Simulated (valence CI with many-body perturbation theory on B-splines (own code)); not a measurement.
# Valence orbitals of Ts LXXXVI

Method: valence CI with perturbative core correlation (CI+MBPT): four valence electrons over a frozen Dirac-Fock core [Ar] 3d10, a basis of 11 s, 11 p, 10 d, 8 f, 5 g, 2 h functions for each j, with the one-electron correlation potential Σ1 (screened to all orders), the two-electron term Σ2, the three-electron term Σ3, Breit, model QED; selected single and double excitations, second order for the rest, scaled by the run's own slope (own B-spline code, finite nucleus).

No measured spectrum was set against this ion. As an estimate, large intervals hold to a few tenths of a per cent, small ones and those within an open d or f shell to about a per cent. Among the levels kept, up to 350 cm⁻¹ of a level comes from second order outside the variational space, and about a tenth of that is noise between levels of different J, which matters for small intervals. The list stops below the first excitations out of the core. The start configuration was taken from a lighter ion of the sequence.

These are the spectroscopic orbitals of the CI (the correlating ones are not listed), shaped by the core and the other valence electrons. h is the expectation value of the core's Dirac-Fock operator, without the valence repulsion; Σ1 is computed up to l = 3 at one energy for each symmetry, that of its lowest orbital but kept below the first core excitation, so for empty shells it is not the orbital's own correlation shift; Breit and QED include the response of the core, and the two lowest orbitals of each symmetry also the frequency dependence of Breit exchange, which makes a step in that column.

```tsv
Orbital	h (hartree)	Σ1 (cm⁻¹)	Breit (cm⁻¹)	QED (cm⁻¹)	⟨r⟩ (bohr)
4s1/2	-343.99	-21079	116074	76739	0.1951
5s1/2	-205.59	-7532	50971	35366	0.3281
6s1/2	-136.56	-3653	26381	18954	0.4966
7s1/2	-97.219	-2080	15629	11342	0.6996
8s1/2	-72.706	-1305	10025	7319	0.9374
9s1/2	-56.411	-875	6814	4993	1.210
4p1/2	-336.05	-24228	181091	21467	0.1890
5p1/2	-201.7	-8710	80699	9866	0.3241
6p1/2	-134.4	-4271	41336	5329	0.4941
7p1/2	-95.904	-2446	24645	3201	0.6988
8p1/2	-71.848	-1540	15872	2071	0.9384
9p1/2	-55.821	-1035	10819	1416	1.213
4p3/2	-288.53	-15359	68377	20558	0.2227
5p3/2	-179.07	-6383	32333	9973	0.3672
6p3/2	-121.88	-3334	21566	5576	0.5465
7p3/2	-88.272	-1978	13191	3429	0.7607
8p3/2	-66.856	-1275	8652	2256	1.010
9p3/2	-52.38	-871	5981	1563	1.293
4d3/2	-277.15	-19661	66712	-651	0.2094
5d3/2	-173.52	-7877	32048	-107	0.3569
6d3/2	-118.78	-4068	17904	-2.3	0.5391
7d3/2	-86.362	-2401	10993	19.1	0.7561
8d3/2	-65.598	-1544	7231	21.1	1.008
4d5/2	-269.03	-16873	43792	2364	0.2173
5d5/2	-169.49	-6696	20158	1334	0.3666
6d5/2	-116.48	-3455	11408	803	0.5506
7d5/2	-84.935	-2042	6933	515	0.7695
8d5/2	-64.652	-1315	4533	348	1.023
4f5/2	-257.76	-18047	33560	-2344	0.1912
5f5/2	-164.38	-5991	14259	-1115	0.3440
6f5/2	-113.69	-3023	7435	-621	0.5309
7f5/2	-83.232	-1788	4440	-382	0.7524
4f7/2	-255.08	-15863	17133	-528	0.1948
5f7/2	-162.92	-5325	7358	-197	0.3482
6f7/2	-112.83	-2723	3987	-96.1	0.5358
7f7/2	-82.688	-1625	2414	-54.5	0.7581
5g7/2	-160.08		2171	-362	0.3107
6g7/2	-111.25		1707	-238	0.4996
7g7/2	-81.717		1157	-159	0.7235
5g9/2	-159.39		590	79.6	0.3130
6g9/2	-110.85		465	22.5	0.5021
7g9/2	-81.459		302	6.9	0.7263
6h9/2	-110.5				0.4484
6h11/2	-110.25				0.4501
```

Among the shells of the start configuration 4s2 4p2, Σ1 is largest in size for 4p1/2, where it is 0.033 % of h.

Lowest root of each symmetry, sizes in configuration state functions:

```tsv
J	Parity	Roots	Reference	Variational	Second order	Change by selected CI (cm⁻¹)	Change by second order (cm⁻¹)
0	even	11	41	21065	83076	-16059	0
1	even	13	81	32000	229610	-13513	-36
2	even	21	117	31994	300145	-13871	-135
3	even	14	100	32000	294135	-19238	-151
4	even	10	85	31993	312934	-20139	-150
5	even	3	48	31999	210583	-13588	-54
0	odd	8	44	22007	77800	-11784	-3
1	odd	17	117	32000	218817	-14054	-58
2	odd	20	149	31987	262657	-13179	-131
3	odd	17	143	31996	324553	-17406	-206
4	odd	10	114	31999	352589	-22420	-165
5	odd	3	76	31997	274648	-16700	-69
6	odd	1	41	18985	148441	-16978	-23
```

Run time: the run behind this needed 70 s of wall time on one thread of AMD EPYC 9R45 (Zen 5). The host was shared with other jobs, which can slow a run.
